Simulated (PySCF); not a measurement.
# Electronic absorption of Zr(C5H4CH2OH)Cl3

Compound: Zr(C5H4CH2OH)Cl3, C6H7Cl3OZr (singlet state).
Z-matrix (Å and degrees, PBE0-D3(BJ)/def2-SVP geometry), rows numbered from 1:
```
Zr
C   1  2.4845
C   2  1.5045  1  121.02
O   3  1.4006  2  112.10  1   153.98
C   2  1.4213  1   73.56  3   121.91
C   5  1.4139  1   73.37  2  -115.66
C   6  1.4189  1   73.57  5  -115.05
C   7  1.4141  1   73.73  6  -114.87
H   3  1.1063  2  109.01  1   -80.41
H   3  1.1011  2  110.02  1    36.21
H   4  0.9632  3  108.17  2    61.32
H   5  1.0890  1  118.55  2   121.55
H   6  1.0901  1  117.71  5   122.74
H   7  1.0893  1  117.98  6   122.29
H   8  1.0898  1  117.90  2  -121.50
Cl  1  2.3574  2   91.99  5   168.49
Cl  1  2.3549  2  100.18  5    62.47
Cl  1  2.3532  2  142.47  5   -70.41
```

Theory: TDDFT B3LYP/def2-SVPD, vertical, gas phase, core orbitals frozen in the response, def2 core potentials past Kr (PySCF 2.14.0, density-fitted response routines). Spin–orbit coupling is left out.

```json
{"state": "S1", "E (eV)": "4.29", "E (kJ/mol)": "414", "λ (nm)": "288.7", "f": "0.0003", "|μ| (D)": "0.14", "main configurations (H = HOMO, L = LUMO)": "H→L+1 (63%), H-1→L (28%)"}
{"state": "S2", "E (eV)": "4.36", "E (kJ/mol)": "421", "λ (nm)": "284.5", "f": "0.026", "|μ| (D)": "1.24", "main configurations (H = HOMO, L = LUMO)": "H→L (81%), H-1→L+1 (9%)"}
{"state": "S3", "E (eV)": "4.48", "E (kJ/mol)": "432", "λ (nm)": "277.0", "f": "0.012", "|μ| (D)": "0.84", "main configurations (H = HOMO, L = LUMO)": "H-1→L (64%), H→L+1 (30%)"}
{"state": "S4", "E (eV)": "4.51", "E (kJ/mol)": "435", "λ (nm)": "274.9", "f": "0.011", "|μ| (D)": "0.80", "main configurations (H = HOMO, L = LUMO)": "H-1→L+1 (81%), H→L (9%)"}
{"state": "S5", "E (eV)": "4.66", "E (kJ/mol)": "450", "λ (nm)": "266.0", "f": "0.032", "|μ| (D)": "1.35", "main configurations (H = HOMO, L = LUMO)": "H→L+2 (87%)"}
{"state": "S6", "E (eV)": "4.77", "E (kJ/mol)": "460", "λ (nm)": "259.8", "f": "0.019", "|μ| (D)": "1.04", "main configurations (H = HOMO, L = LUMO)": "H-1→L+2 (93%)"}
{"state": "S7", "E (eV)": "5.33", "E (kJ/mol)": "514", "λ (nm)": "232.8", "f": "0.0086", "|μ| (D)": "0.65", "main configurations (H = HOMO, L = LUMO)": "H-2→L (88%)"}
{"state": "S8", "E (eV)": "5.42", "E (kJ/mol)": "523", "λ (nm)": "228.8", "f": "0.0088", "|μ| (D)": "0.65", "main configurations (H = HOMO, L = LUMO)": "H-3→L (45%), H-2→L+1 (40%)"}
{"state": "S9", "E (eV)": "5.45", "E (kJ/mol)": "526", "λ (nm)": "227.6", "f": "0.018", "|μ| (D)": "0.93", "main configurations (H = HOMO, L = LUMO)": "H-3→L+1 (64%), H-3→L (9%), H-2→L+1 (9%)"}
{"state": "S10", "E (eV)": "5.46", "E (kJ/mol)": "527", "λ (nm)": "227.2", "f": "0.020", "|μ| (D)": "0.97", "main configurations (H = HOMO, L = LUMO)": "H-2→L+1 (46%), H-3→L (24%), H-3→L+1 (18%)"}
```

Triplets, Tamm–Dancoff:

```tsv
state	E (eV)	λ (nm)	main configurations (H = HOMO, L = LUMO)
T1	4.00	310.1	H→L (94%)
T2	4.05	306.3	H→L+1 (94%)
T3	4.14	299.4	H-1→L (91%)
T4	4.17	297.2	H-1→L+1 (92%)
```

The lowest singlet lies at 4.29 eV (289 nm, ultraviolet) and is dark (f under 0.0005); its leading configuration is HOMO→LUMO+1 (63%). The most intense listed level is S5 at 4.66 eV (266 nm, f = 0.032), 0.37 eV above S1. For S1 the Löwdin share of zirconium is at most 10% in HOMO and 57% in LUMO+1 (ligand-to-metal charge transfer by this measure); for S5 the Löwdin share of zirconium is at most 10% in HOMO and 69% in LUMO+2 (ligand-to-metal charge transfer by this measure). Of the 10 states listed, 7 reach f = 0.01 and 1 stays under 0.0005. Orbital energies (eV): HOMO-3 -8.76, HOMO-2 -8.53, HOMO-1 -7.86, HOMO -7.72, LUMO -2.41, LUMO+1 -2.38, LUMO+2 -2.02. No computed singlet lies in the visible range (380 to 750 nm); the lowest, at 289 nm, stands 1.03 eV above its violet end (3.26 eV). Singlets were solved by full linear response, triplets in the Tamm–Dancoff approximation.

The TDDFT B3LYP/def2-SVPD run behind this (18 atoms in its input) took 5.6 min on one thread of Intel Xeon at 2.5 GHz, with a peak memory of 1.6 GiB. The host was shared with other jobs.
